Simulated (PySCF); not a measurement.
# One molecule, a ladder of functionals, a line

Molecule: SMILES [SiH2](C#C)[SiH2][SiH2][SiH3], C2H10Si4.

Molfile (atoms numbered from 1):
```
C2H10Si4
     RDKit          3D

 16 15  0  0  0  0  0  0  0  0999 V2000
    2.6335    0.6132   -1.4207 C   0  0  0  0  0  0  0  0  0  0  0  0
    2.2166    0.5408   -0.2791 C   0  0  0  0  0  0  0  0  0  0  0  0
    1.4957    0.3578    1.3990 Si  0  0  0  0  0  4  0  0  0  0  0  0
   -0.0420   -1.4120    1.2733 Si  0  0  0  0  0  4  0  0  0  0  0  0
   -1.2482   -1.0860   -0.7103 Si  0  0  0  0  0  4  0  0  0  0  0  0
   -1.9794    1.1413   -0.7658 Si  0  0  0  0  0  4  0  0  0  0  0  0
    3.0111    0.6858   -2.4253 H   0  0  0  0  0  0  0  0  0  0  0  0
    2.5850    0.1217    2.3927 H   0  0  0  0  0  0  0  0  0  0  0  0
    0.7768    1.6187    1.7560 H   0  0  0  0  0  0  0  0  0  0  0  0
   -0.9622   -1.3655    2.4543 H   0  0  0  0  0  0  0  0  0  0  0  0
    0.6737   -2.7265    1.2743 H   0  0  0  0  0  0  0  0  0  0  0  0
   -2.4175   -2.0187   -0.7855 H   0  0  0  0  0  0  0  0  0  0  0  0
   -0.3493   -1.3535   -1.8760 H   0  0  0  0  0  0  0  0  0  0  0  0
   -2.7965    1.4290    0.4541 H   0  0  0  0  0  0  0  0  0  0  0  0
   -0.7936    2.0516   -0.7734 H   0  0  0  0  0  0  0  0  0  0  0  0
   -2.8108    1.4122   -1.9788 H   0  0  0  0  0  0  0  0  0  0  0  0
  1  2  3  0
  2  3  1  0
  3  4  1  0
  4  5  1  0
  5  6  1  0
  1  7  1  0
  3  8  1  0
  3  9  1  0
  4 10  1  0
  4 11  1  0
  5 12  1  0
  5 13  1  0
  6 14  1  0
  6 15  1  0
  6 16  1  0
M  END
```

GIAO shieldings (ppm, equivalent atoms averaged) in PySCF 2.14 on the PBE0-D3(BJ)/def2-SVP geometry, basis pcSseg-1, gas phase, non-relativistic:

```csv
functional,exact exchange (%),σ(Si3),σ(Si6)
BLYP,0,420.7,431.8
BP86,0,431.2,442.9
PBE,0,433.0,445.5
B3LYP,20,431.7,442.8
PBE0,25,446.0,458.1
mPW1PW91,25,443.6,454.8
HF,100,476.9,486.1
```

(1) Fit each shielding as a line in the percentage of exact exchange.

(2) What does the line predict for BHandHLYP (50 %), and what does the run give?

Results:

(1) σ(Si3) = 428.5 + 0.49 x (rms 4.9 ppm); σ(Si6) = 440.4 + 0.46 x (rms 5.3 ppm). The functionals also differ in their semilocal parts, which the line can't hold; Hartree–Fock has no correlation at all.

(2) σ(Si3): 453.0 predicted, 447.8 computed; σ(Si6): 463.4 predicted, 458.6 computed ppm.

Run times: 8 timed runs behind this (inputs of 16 atoms) needed 13 to 34 s of wall time each (median 30 s), on one thread of Intel Xeon Platinum 8259CL (where recorded). Of these: HF/pcSseg-1 NMR shielding, 13 s; BHandHLYP/pcSseg-1 NMR shielding, 22 s; BP86/pcSseg-1 NMR shielding, 29 s; BLYP/pcSseg-1 NMR shielding, 31 s; B3LYP/pcSseg-1 NMR shielding, 31 s; mPW1PW91/pcSseg-1 NMR shielding, 34 s. Each time covers all that its run computed. Some hosts were shared with other jobs.
